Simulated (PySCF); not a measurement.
# Unknown compound

An unknown has the formula C$_{5}$H$_{10}$OSi$_{2}$. Its calculated NMR data are:

$^{1}$H NMR (300 MHz, computed): δ 6.72 (m, 1H), 6.60 (m, 1H), 6.16 (br s, 1H), 5.88 (br s, 1H), 5.22 (s, 2H), 4.85 (s, 2H), 4.67 (s, 2H).

$^{13}$C{$^{1}$H} NMR (computed): δ 153.1, 152.3, 149.9, 135.6, 74.4.

[PySCF: shieldings: GIAO PBE0/pcSseg-1; structure optimised with GFN2-xTB; one computed conformer; non-relativistic; equivalent nuclei averaged; in vacuum]

References, each an isolated molecule treated in the same way: $^{1}$H (σ = 31.72 ppm), $^{13}$C (σ = 186.93 ppm) vs TMS.

Which of these isomers gave the spectra?
A. O=C1CC=C([SiH2][SiH3])C1
B. C=C1CO[SiH2]C(=C)[SiH2]1
C. C=CCC(=C=O)[SiH2][SiH3]
D. C=C[SiH2]C(=C=O)[SiH2]C

## Answers

B. 

- Rings plus π bonds: 3 (1 ring in the answer).
- 5 carbon signals for 5 carbons: no two carbons are equivalent.
- Carbon types of the structure: 2 × C, 3 × CH2, leaving 4 H on heteroatoms.
- δC 153.1, 152.3: fully substituted alkene carbon; as expected for a trigonal carbon in a double bond.
- δC 149.9, 135.6: terminal =CH2 carbon; as expected for a trigonal carbon in a double bond.
- δC 74.4: allylic sp3 CH2 bonded to O; deshielded by the electronegative neighbour.
- δH 6.72, 6.60, 6.16, 5.88: hydrogen on a terminal =CH2 carbon; attached to an sp2 carbon and in the plane of the double bond.
- δH 4.67: hydrogen on an allylic sp3 CH2 bonded to O; its carbon carries O, hence the downfield position.

The others: C=C[SiH2]C(=C=O)[SiH2]C would give 6 signals for carbon-bound and other non-exchanging H, not 7; O=C1CC=C([SiH2][SiH3])C1 would give 5 signals for carbon-bound and other non-exchanging H, not 7; C=CCC(=C=O)[SiH2][SiH3] would give 6 signals for carbon-bound and other non-exchanging H, not 7.

Shifts are as computed. Against solution values, carbons near 30 ppm lie about +3 ppm off and those near 130 ppm about +5 ppm. Of 1309 compounds with measured shifts, 239 miss one by over three times the rms of a fit or turn the order of signals round; such compounds aren't used in these exercises. No couplings were computed; multiplicities are counted from neighbouring protons, with m where these are inequivalent, close in shift, in a saturated or five-membered ring or joined by F or P, and br s for small geminal =CH2 splittings.

Time and hardware: 4 timed runs behind this (PBE0/pcSseg-1 NMR shielding; inputs of 18 atoms) needed 34 to 81 s of wall time each, on one thread of Arm Neoverse N1 or Arm Neoverse V1. The hosts were shared with other jobs.
